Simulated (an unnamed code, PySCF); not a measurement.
Energy difference 2 R1 → P1 + P2, each structure at its B3LYP-D3(BJ)/def2-TZVP stationary point, reached from a drawn start (curvature not checked).
P1: I4Se (SMILES I[Se](I)(I)I), charge 0, multiplicity 1; the structure is tetrahedral, not the seesaw that VSEPR predicts, and may not be a minimum.
R1: I3Se (SMILES I[Se](I)I), charge 0, multiplicity 2; the structure is a shallow trigonal pyramid with near-threefold symmetry, and may not be a minimum.
P2: I2Se (SMILES I[Se]I), charge 0, multiplicity 1.

```
level                                                  reaction energy (kcal/mol)
-----------------------------------------------------  --------------------------
HF/def2-SVP                                                                 16.87
HF/def2-TZVPP                                                               17.22
PBE/def2-TZVPP                                                              -3.76
r2SCAN/def2-TZVPP                                                           -2.93
r2SCAN-D3(BJ)/def2-TZVPP                                                    -3.21
r2SCAN-D4/def2-TZVPP                                                        -3.16
PBE0/def2-TZVPP                                                             -3.69
PBE0-D4/def2-TZVPP                                                          -4.72
BHLYP/def2-TZVPP                                                            -0.70
BHLYP-D3(BJ)/def2-TZVPP                                                     -2.65
wB97X-V/def2-TZVPP                                                          -2.17
wB97M-V/def2-TZVPP                                                          -4.02
B2PLYP/def2-TZVPP                                                           -8.40
B2PLYP-D4/def2-TZVPP                                                        -9.22
MP2/CBS(def2-TZVPP, def2-QZVPP)                                            -33.32
SCS-MP2/def2-TZVPP                                                         -26.67
SCS-MP2/def2-QZVPP                                                         -28.88
CCSD/def2-SVP                                                               -4.64
CCSD/def2-TZVPP                                                             -5.28
MP2/CBS(def2-TZVPP, def2-QZVPP) + ΔCCSD(T)/def2-TZVPP                      -13.88
```

P less R. No zero-point or thermal terms; singlets are restricted closed shells; open shells are unrestricted; no spin–orbit coupling.

Correlated levels freeze the cores. In cc and def2 sets filled d and f shells under p-block atoms count as core. CBS(a, b) extrapolates the correlation energy as X⁻³ and adds the Hartree–Fock energy of set b.

Doubts at one or more of the structures used: a spin-contaminated determinant (HF/def2-SVP, HF/def2-TZVPP, MP2/CBS(def2-TZVPP, def2-QZVPP), SCS-MP2/def2-TZVPP, SCS-MP2/def2-QZVPP, CCSD/def2-SVP, CCSD/def2-TZVPP, MP2/CBS(def2-TZVPP, def2-QZVPP) + ΔCCSD(T)/def2-TZVPP).

Programs: unnamed code (Gaussian basis) for Hartree–Fock, density functionals and correlated methods; PySCF for the D3/D4 terms. All values are computed, each at the level named. Elements past Kr take the def2 small-core potentials, without spin–orbit coupling.

The unnamed code is a quantum-chemistry and plane-wave program.
